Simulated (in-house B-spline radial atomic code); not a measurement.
## Ionising the mendelevium ion Md⁶⁶⁺ with different functionals

Computed with a radial B-spline atomic code at the basis-set limit: scalar-relativistic (spin-free X2C) Hamiltonian, Fermi nucleus of rms radius 5.89206 fm, spin-polarised at highest spin, spherical fractional occupations for the functionals, the average over the highest-spin determinants for Hartree-Fock. The ionisation energy is the difference of two self-consistent energies, [Ar] 3d10 4s2 4p5 → [Ar] 3d10 4s2 4p4, without Breit or QED terms; ε is the level of the shell that loses the electron (its least bound occupied spin orbital). There is no spin-orbit coupling in this Hamiltonian.

Hybrids are left out here: with spherical fractional occupations of an open shell their exact exchange keeps a self-interaction that integer-occupation calculations don't have.

```csv
method,rung,ΔSCF (eV),-ε(4p) (eV)
Hartree-Fock,Hartree-Fock,4949.3,4950.1
LDA exchange-only,LDA,4949.4,4907.5
BP86,GGA,?,?
r2SCAN,meta-GGA,?,?
TPSS,meta-GGA,4952.3,4911.1
```

(1) What does BP86 give?

(2) What does r2SCAN give?

(3) How do they compare with the NIST value?

Results:

(1) ΔSCF 4953.3 eV, and -ε(4p) = 4911.5 eV.

(2) ΔSCF 4952.8 eV, and -ε(4p) = 4912.5 eV.

(3) NIST lists 4800 eV ± 40 (tabulated theory, ground level to ground level). Errors run from +149.3 to +153.3 eV. The correlated functionals all miss on the same side by more than they spread, so the cause is common to them (spin-orbit coupling, Breit-QED terms, multiplet and fine-structure energies, or a listed next ion that isn't the cheapest removal here) and closeness doesn't rank the functionals. Hartree-Fock also lacks correlation.

Timing: 5 timed runs behind this needed 0.12 to 0.33 s of wall time each (median 0.23 s), on one thread (processor not recorded).
